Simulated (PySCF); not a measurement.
Ligands exchanged one at a time, Al N(CH3)2-I. Isolated molecules, 0 K electronic values unless said otherwise. One relaxed conformer stands for each flexible species; it need not be the lowest. Strings in code marks are SMILES.

The S1 excitation (TDA) from two functionals at the same geometries (B3LYP-D3(BJ)/def2-SVP), both in PySCF: PBE-D3(BJ)/def2-TZVP and B3LYP-D3(BJ)/def2-TZVP. B3LYP has the VWN-RPA correlation part, as in Gaussian. Excitations are Tamm–Dancoff values on a coarser integration grid. The basis has no diffuse functions, so Rydberg states are missing or too high.

```tsv
species	PBE-D3(BJ)/def2-TZVP (eV)	B3LYP-D3(BJ)/def2-TZVP (eV)
0 of 3 N(CH3)2 replaced by I	4.16	4.74
1 of 3 N(CH3)2 replaced by I (`[N](C)([Al]([I])[N](C)C)C` (C–N–Al–I torsion -20°, I–Al–N–C torsion -20°))	3.90	4.48
2 of 3 N(CH3)2 replaced by I	3.70	4.27
3 of 3 N(CH3)2 replaced by I	3.97	4.35
```

Over these rows, drawn at random from the members with no instability flagged (it was tested for open shells, ions and some series alone), PBE minus B3LYP-D3(BJ): mean -0.53 eV, from -0.59 eV to -0.38 eV.
